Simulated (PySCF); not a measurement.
Match the calculated data to a structure.

* Polarisability: 78.6 au [CAM-B3LYP/def2-SVPD]
* UV, strongest line: among the 10 lowest singlet transitions: S9 at 9.10 eV (136 nm, f = 0.391) [TDDFT CAM-B3LYP/def2-SVPD]
* 1H NMR: chemical shifts (computed TMS as zero) by class: 4.00 (2 H), 1.10 (6 H), 0.74 (4 H) ppm [GIAO PBE/pcSseg-2]
* Dipole: 0.87 D [CAM-B3LYP/def2-SVPD]
* UV, first state: lowest singlet excitation: 7.72 eV (161 nm, f = 0.010) [TDDFT CAM-B3LYP/def2-SVPD]
* 13C NMR: chemical shifts (computed TMS as zero) by class: 11.3 (2 C), 8.3 (2 C) ppm [GIAO PBE/pcSseg-2]
* Rotational structure: rotational constants A, B, C: 13.297, 1.500, 1.417 GHz [PBE0-D3(BJ)/def2-SVP]
* Triplet: lowest triplet excitation (Tamm–Dancoff): 7.53 eV [TDA CAM-B3LYP/def2-SVPD]
* XPS: Si2p3/2 106.0, C1s 290.0 (×2), C1s 290.6 (×2), Si1s 1845.8 eV [ΔSCF SCAN, pcX-2 on the ionised atom, pcseg-1 elsewhere, spin-free X2C, 2p3/2 from a spin–orbit splitting computed afterwards within the 2p shell]
* Valence photoelectron: vertical ionisation energy: 10.16 eV [ΔSCF CAM-B3LYP/def2-SVPD]

Gas-phase values; electronic properties from PySCF, density fitting. Levels stand in brackets. The structure is a single PBE0-D3(BJ)/def2-SVP conformer in the gas phase; no vibrational or solvent corrections. Each NMR value is the plain mean over a class of atoms that symmetry, rotation or inversion makes alike.

**Question.** Which candidate is it?
A. `CC(C)(C)[SiH3]`
B. `C[Si](C)(C)C`
C. `CC[SiH2]CC`

**Answer.** C. It is `CC[SiH2]CC`. Numbering: `[CH3:1][CH2:2][SiH2:3][CH2:4][CH3:5]`. Its formula, C4H12Si, gives 0 degrees of unsaturation, so no ring and no π bond. 4 carbons fall into 2 classes; from least to most shielded: methyl carbon [C1/C5] (11.3 ppm, 2 C), sp3 carbon bound to silicon [C2/C4] (8.3 ppm, 2 C). Hydrogen classes from least to most shielded: 2 H on an SiH2 silicon, Si3 (4.00 ppm), 6 H on 2 methyl carbons, C1/C5 (1.10 ppm), 4 H on 2 like atoms (sp3 carbon bound to silicon), C2/C4 (0.74 ppm). The core levels belong to: Si2p3/2 106.0 eV, SiH2 silicon [Si3]; C1s 290.0 eV, sp3 carbon bound to silicon [C2/C4]; C1s 290.6 eV, methyl carbon [C1/C5]; Si1s 1845.8 eV, SiH2 silicon [Si3]. The first electron is taken from the HOMO, whose largest Löwdin shares are 0.20 on each of 2 atoms of one kind (sp3 carbon bound to silicon) and 0.20 on the SiH2 silicon. The optimised geometry has point group C2v and is an asymmetric top.

The others, at the same levels:
- `CC(C)(C)[SiH3]` fails: its computed core binding energies are Si2p3/2 106.3, C1s 290.2, C1s 290.5 (×3), Si1s 1846.1 eV, rotational constant A is 4.322 GHz (against 13.297 GHz) and smallest rotational constant is 2.819 GHz (against 1.417 GHz).
- `C[Si](C)(C)C` fails: its computed core binding energies are Si2p3/2 105.7, C1s 289.8 (×4), Si1s 1845.6 eV, rotational constant A is 3.081 GHz (against 13.297 GHz) and smallest rotational constant is 3.077 GHz (against 1.417 GHz).

Each candidate is one conformer, not necessarily the lowest. Dipoles, sizes and rotational constants follow the conformer. The torsions of the flexible species, by atom-mapped SMILES:
- `[CH3:1][CH2:2][SiH2:3][CH2:4][CH3:5]`: C1–C2–Si3–C4 180°, C2–Si3–C4–C5 180°

Timing: 8 timed runs behind this (inputs of 17 atoms) needed 29 s to 1.8 min of wall time each (median 40 s), on one thread of Arm Neoverse V1 (where recorded). Of these: PBE0-D3(BJ)/def2-SVP geometry optimisation (3 runs), 32 to 44 s each; PBE/pcSseg-2 NMR shielding, 77 s; TDDFT CAM-B3LYP/def2-SVPD, 1.8 min. Each time covers all that its run computed. Some hosts were shared with other jobs, which can slow a run.
